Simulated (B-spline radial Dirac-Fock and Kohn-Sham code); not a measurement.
## Run log: Bh⁷⁺

ΔSCF core binding energies without Breit or QED terms, calculated with a radial B-spline solver.

Input (task.json):

```json
{"items": [{"Z": 107, "q": 7, "cfg": [[1, 0, 2], [2, 0, 2], [2, 1, 6], [3, 0, 2], [3, 1, 6], [3, 2, 10], [4, 0, 2], [4, 1, 6], [4, 2, 10], [4, 3, 14], [5, 0, 2], [5, 1, 6], [5, 2, 10], [5, 3, 14], [6, 0, 2], [6, 1, 6]], "A": 270, "rrms": 5.9733, "do": "settings", "holes": ["K", "L3", "M5"],
  "settings": [{"rel": "dirac", "method": "hf", "nuc": "fermi", "radius_factor": 1.0, "rmax": 45.0, "h": 0.3, "order": 8, "points": 10, "c_factor": 1.0, "maxit": 60, "damp": 0.5, "ndamp": 3, "tol": 0.0001}]}]}
```

Command: `python xray2_run.py task.json out`

Ground-state iterations:

```
iter   energy (Ha)        error
   1   -41726.47079043  7.17e+00
   2   -41750.36950495  1.02e+00
   3   -41759.71028578  2.41e-01
   4   -41760.21108087  8.64e-02
   5   -41760.26141998  2.34e-02
   6   -41760.26599143  8.02e-03
   7   -41760.26666271  9.64e-04
   8   -41760.26667633  2.29e-04
   9   -41760.26667680  4.26e-06
```

The ground state converged in 9 iterations, with total energy -41760.26668 Ha, virial ratio 1.73566 and highest orbital energy -128.48 eV. ΔSCF binding energies: K (1s) 170207.6 eV, L3 (2p3/2) 24645.9 eV, M5 (3d5/2) 5545.1 eV.
